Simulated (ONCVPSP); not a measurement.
# PBE ONCV dataset for No, scalar-relativistic all-electron reference.

- Element: nobelium
- Generator: ONCVPSP 4.0.1
- Type: optimised norm-conserving Vanderbilt (ONCV)
- Functional: PBE
- Relativity: scalar-relativistic
- Frozen core: [Xe] 4f14 5d10
- Valence charge: 24
- Reference configuration: 5f14 6s2 6p6 6d0.5 7s1.5
- Partial waves: 6s+7s: rc 1.80 bohr, ncon 4, nbas 9, qcut 7.9 1/bohr, 2 projectors; 6p: rc 1.95 bohr, ncon 3, nbas 6, qcut 5.7 1/bohr, 2 projectors, debl 0.9 Ha; 6d: rc 4.00 bohr, ncon 4, nbas 8, qcut 4 1/bohr, 2 projectors, debl 1.6 Ha; 5f: rc 1.00 bohr, ncon 4, nbas 9, qcut 12.1 1/bohr, 2 projectors, debl 0.8 Ha
- Local potential: polynomial inside 0.90 bohr (lpopt 5, dvloc0 0 Ha)
- Core correction: none

In the p channel the program set the typed energies aside and used -0.951, 0.250 Ha.

All-electron outer shells of the reference configuration (PBE, scalar-relativistic, ld1.x):

```csv
shell,level (eV),outermost node (bohr),outermost maximum (bohr)
5d,-146.78,0.36,0.65
6s,-64.27,0.64,1.09
6p,-25.88,0.73,1.35
5f,-6.05,0.36,0.79
7s,-4.36,1.45,3.08
6d,-0.49,0.88,2.49
```

Task: Estimate the cutoffs (Ha) at which the residual kinetic energy of the hardest occupied pseudo-wave falls to 1 and 0.1 mHa per electron.

Result: 139 Ha and 335 Ha.

Task: Does the potential have ghost states?

Result: Ghosts flagged at negative energy: s at -589.8 eV, p at -170.3 eV, d at -74.6 eV; GHOST(+) flags only above 600 eV. A true bound ghost makes a file unfit for plane-wave use.

Task: Which valence shell sets the plane-wave cutoff?

Result: 5f: 139 Ha for 1 mHa per electron, against 21 Ha for 6s.

Its largest configuration-test error is +2.7 meV (5f14 6s2 6p6 6d0 7s2). 2 of 4 tests not solved or not reliable.

Timing: the ONCVPSP run behind this needed 6.7 s of wall time on one thread (processor not recorded).
